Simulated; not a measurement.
Consider the cleavage of the Si–Si bond: `[AlH2][SiH2][SiH2][SiH3]` + `N=C(O)F` → `O/C(F)=N/[SiH3]` + `[AlH2][SiH2][SiH3]`.

Isolated molecules relaxed with PBE0-D4/def2-TZVP; ΔE leaves out vibrations. CCSD(T)/CBS adds triple-zeta CCSD(T) − MP2 to the extrapolated MP2 energy (def2 sets, frozen cores). DFT in def2-TZVPP. One conformer a species, not always the lowest. Close contacts that the SMILES don't draw, and that count in the energies: H···Al 2.01 Å in `[AlH2][SiH2][SiH2][SiH3]`.

`[AlH2][SiH2][SiH2][SiH3]`:

Cartesian coordinates in Å:
```
Al -1.131 -1.268 -1.054
Si 1.109 -1.396 -0.030
Si 1.397 0.908 0.243
Si -0.843 1.357 0.729
H -1.197 -0.667 -2.524
H -2.380 -2.008 -0.410
H 1.143 -2.008 1.330
H 2.208 -1.991 -0.841
H 2.303 1.441 1.296
H 1.699 1.577 -1.052
H -1.638 0.505 -0.265
H -1.265 0.831 2.053
H -1.404 2.717 0.525
```

`N=C(O)F`:

Z-matrix (Å, degrees):
```
C
O 1 1.323
F 1 1.325 2 108.5
N 1 1.249 2 125.5 3 -180.0
H 2 0.965 1 106.6 3 180.0
H 4 1.013 1 112.0 2 -180.0
```

`O/C(F)=N/[SiH3]`:

Cartesian coordinates in Å:
```
O -2.062 1.317 0.247
C -1.063 0.562 -0.185
F -1.323 0.244 -1.449
N -0.065 0.213 0.464
Si 1.289 -0.760 0.015
H -1.860 1.540 1.164
H 1.337 -1.924 0.935
H 2.514 0.056 0.199
H 1.233 -1.248 -1.389
```

`[AlH2][SiH2][SiH3]`:

Cartesian coordinates in Å:
```
Al 0.229 1.572 1.552
Si 0.988 -0.117 -0.048
Si -0.863 -1.081 -1.114
H 0.009 3.074 1.087
H -0.109 1.162 3.048
H 1.748 -1.218 0.613
H 1.861 0.465 -1.109
H -0.462 -2.124 -2.096
H -1.762 -1.704 -0.103
H -1.639 -0.030 -1.830
```

```tsv
level	ΔE (eV)
CAM-B3LYP-D4	-0.43
CAM-B3LYP	-0.50
HF/def2-SVP	-0.72
SCS-MP2/def2-TZVPP	-0.48
```

Question: What does CCSD(T)/CBS give? (Estimate.)

Answer: Computed: -0.31 eV. The listed levels differ from it by -0.12, -0.19, -0.41, -0.17 eV.

Largest T1 diagnostic among the species: 0.014.

The D4 term adds +0.12 eV with B3LYP and +0.06 eV with PBE0; it sums over pairs of atoms, weighted by their polarisabilities, and B3LYP, whose exchange is more repulsive, gets the larger term. In def2-TZVPP, CCSD(T) changes the Hartree–Fock value by +0.44 eV (the triples alone add +0.06 eV) and MP2 changes it by +0.36 eV. Leaving LDA and LC-ωPBE aside and taking each functional with its dispersion term where it has one, the values, not all of them listed here, spread over 0.38 eV, from B2PLYP to PBE-D4. LDA lies +0.13 eV from PBE without D4.

B3LYP here is the variant with VWN-RPA as its local correlation; programs differ in this.

CCSD(T)/CBS has its own doubt, a few kJ/mol and more with outer-core shells, so smaller differences from it don't rank the levels.

Wall times of runs on species here (6 to 13 atoms): PBE-D4/def2-TZVPP single point (4 runs), 1.2 to 3.8 s each; PBE0-D4/def2-TZVPP single point (4 runs), 1.2 to 5.5 s each; CCSD(T)/def2-SVP single point (4 runs), 1.6 to 5.5 s each; B3LYP-D4/def2-TZVPP single point (4 runs), 1.7 to 8.5 s each; PBE0-D4/def2-TZVP relaxation (4 runs), 15 s to 2.5 min each; PBE0-D4/def2-TZVP vibrational analysis (4 runs), 36 s to 4 min each. They ran on 2 to 4 threads of various AMD EPYC, Arm Neoverse and Intel Xeon processors. The hosts were shared with other jobs. The program was a development build.
